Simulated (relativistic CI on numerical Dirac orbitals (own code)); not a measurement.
## Inner-shell lines of Cm60+

These numbers are calculated, not measured: Dirac-Coulomb-Breit CI, separate exchange-only KLI orbitals for each configuration, model QED (radiative potential, 1s self-energy scaled to tabulated hydrogen-like ionisation energies), valence Slater integrals scaled by 0.85 (own radial code, finite nucleus).

Configurations in the expansion (outside the closed core 1s2 2s2 3s2 3p6 3d10 4s2 4p6): 2p⁶, 2p⁵4d, 2p⁵5s, 2p⁵5d. Levels of other configurations are missing.

The table holds the strongest lines. The upper levels have an inner-shell vacancy. Auger decay, open to those above the ionisation limit, is not computed, and radiative decays to configurations outside the model are missing too. Absolute energies can be off by a few tenths of a per cent, and at this charge the scaling can make term splittings too narrow, so close lines can change order. LS names give the leading component, which can be well under half, for lower levels too. Brackets number the levels in order of energy.

```tsv
E (eV)	Upper	Lower	A (s⁻¹)	gA (s⁻¹)
18649.4	2p⁵4d ³P°1 [4]	2p⁶ ¹S0 [1]	1.26e+14	3.77e+14
18738.8	2p⁵4d ¹P°1 [9]	2p⁶ ¹S0 [1]	1.85e+15	5.56e+15
19806.3	2p⁵5s ¹P°1 [11]	2p⁶ ¹S0 [1]	6.07e+13	1.82e+14
20179.9	2p⁵5d ³P°1 [14]	2p⁶ ¹S0 [1]	5.61e+13	1.68e+14
20220.8	2p⁵5d ¹P°1 [19]	2p⁶ ¹S0 [1]	8.34e+14	2.50e+15
23348.6	2p⁵4d ³D°1 [21]	2p⁶ ¹S0 [1]	1.35e+15	4.05e+15
24499.9	2p⁵5s ³P°1 [25]	2p⁶ ¹S0 [1]	1.79e+13	5.37e+13
24877.0	2p⁵5d ³D°1 [27]	2p⁶ ¹S0 [1]	6.13e+14	1.84e+15
```

The run behind this needed 0.2 s (wall time) on one thread (processor not recorded).
